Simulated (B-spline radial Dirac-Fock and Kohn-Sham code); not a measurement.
**How the settings move the core levels of Th⁶⁺**

ΔSCF core binding energies without Breit or QED terms, calculated with a B-spline atomic structure program. Keys: rel is the Hamiltonian (dirac, or spin-free x2c and nr, where L3 and M5 stand for the whole 2p and 3d shells), method is hf or an exchange,correlation pair (spin-unpolarised, also for the hole states), nuc the nuclear model, radius_factor scales its radius, rmax is the box in bohr, h the logarithmic mesh step, order the B-spline order, points the quadrature points per cell, c_factor scales the speed of light, and damp, ndamp, maxit and tol steer the iteration. The run stops when the commutator error falls below 10·tol·max(1, Z/10), or the numerical noise floor, and the energy has settled to about 1e-8 Ha; the virial ratio is −V/T.

Base input:

```json
{"items": [{"Z": 90, "q": 6, "cfg": [[1, 0, 2], [2, 0, 2], [2, 1, 6], [3, 0, 2], [3, 1, 6], [3, 2, 10], [4, 0, 2], [4, 1, 6], [4, 2, 10], [4, 3, 14], [5, 0, 2], [5, 1, 6], [5, 2, 10], [6, 0, 2], [6, 1, 4]], "A": 232, "rrms": 5.7848, "do": "settings", "holes": ["K", "L3", "M5"],
  "settings": [{"rel": "dirac", "method": "hf", "nuc": "fermi", "radius_factor": 1.0, "rmax": 45.0, "h": 0.3, "order": 8, "points": 10, "c_factor": 1.0, "maxit": 60, "damp": 0.5, "ndamp": 3, "tol": 1e-08}]}]}
```

The ground state converged in 10 iterations, with total energy -26503.36577 Ha, virial ratio 1.82736 and highest orbital energy -82.60 eV. ΔSCF binding energies: K (1s) 110399.3 eV, L3 (2p3/2) 16429.2 eV, M5 (3d5/2) 3414.2 eV.

Changes from the base run:

```csv
changed setting,Δ total energy (Ha),Δ K (eV),Δ L3 (eV),Δ M5 (eV),iterations
h = 0.5,+1.37753,+3.04,+3.06,+2.92,10
nuc = "sphere"; rmax = 25.0; damp = 0.0,+0.02757,-0.29,0.00,0.00,9
"method = "pbe,pbe"",?,?,?,?,?
rmax = 25.0,0.00000,0.00,0.00,0.00,10
order = 6,+0.00234,0.00,0.00,0.00,10
c_factor = 0.8,-1916.02573,+12491.06,+26.64,-72.46,10
"rel = "nr"; method = "pbe,pbe"; damp = 0.0",+2147.00283,-13762.77,-211.65,+68.61,10
```

**Question.** What does the change method = "pbe,pbe" do?

**Answer.** The total energy moves by -11.38779 Ha and the binding energies by K +77.91 eV, L3 -55.41 eV, M5 -26.48 eV; the run takes 9 iterations.
